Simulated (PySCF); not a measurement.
Constitutional and geometric isomers with formula C2H5NSi. All species are isolated molecules in the gas phase. One relaxed conformer stands for each flexible species; it need not be the lowest. Strings in code marks are SMILES.

The vertical ionisation energy (Delta-SCF) from two functionals at the same geometries (B3LYP-D3(BJ)/def2-TZVP), both in PySCF: PBE-D3(BJ)/def2-TZVP and B3LYP-D3(BJ)/def2-TZVP. B3LYP has the VWN-RPA correlation part, as in Gaussian. Delta-SCF ions had no search for a lower state. 

| species | PBE-D3(BJ)/def2-TZVP (eV) | B3LYP-D3(BJ)/def2-TZVP (eV) |
|---|---|---|
| `C#CN[SiH3]` | 8.55 | 8.70 |
| `C=NC=[SiH2]` (C–N–C–Si torsion 180°) | 8.22 | 8.13 |
| `C[SiH]=C=N` | 7.66 | 7.72 |
| `C=CN=[SiH2]` (C–C–N–Si torsion 55°) | 8.08 | 8.06 |
| `[SiH3]C#CN` | 8.58 | 8.75 |
| `C1=[SiH]CN1` | 7.50 | 7.50 |
| `C#C[SiH2]N` | 9.49 | 9.74 |
| `CN=C=[SiH2]` | 7.50 | 7.56 |
| `C=[SiH]N=C` (C–N–Si–C torsion 47°) | 8.15 | 8.17 |

Over these rows, drawn at random from the members with no instability flagged (it was tested for open shells, ions and some series alone), PBE minus B3LYP-D3(BJ): mean -0.07 eV, from -0.26 eV to +0.09 eV.
